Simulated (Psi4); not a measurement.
zinc atom (Zn), singlet.

Here is a job for Psi4.
```
memory 2 GB

molecule mol {
0 1
Zn    0.000000    0.000000    0.000000
}

set {
  basis 6-31g*
  reference rks
  scf_type pk
  puream true
  d_convergence 1e-8
  dft_radial_points 99
  dft_spherical_points 590
}

energy('b3lyp')
print_variables()
```

**Question.** What does this run give for the dipole moment, total energy, number of basis functions?

**Answer.** 
```
Item                              Result
-------------------------  -------------
dipole moment                     0.00 D
total energy               -1779.0872 Eh
number of basis functions             34
```
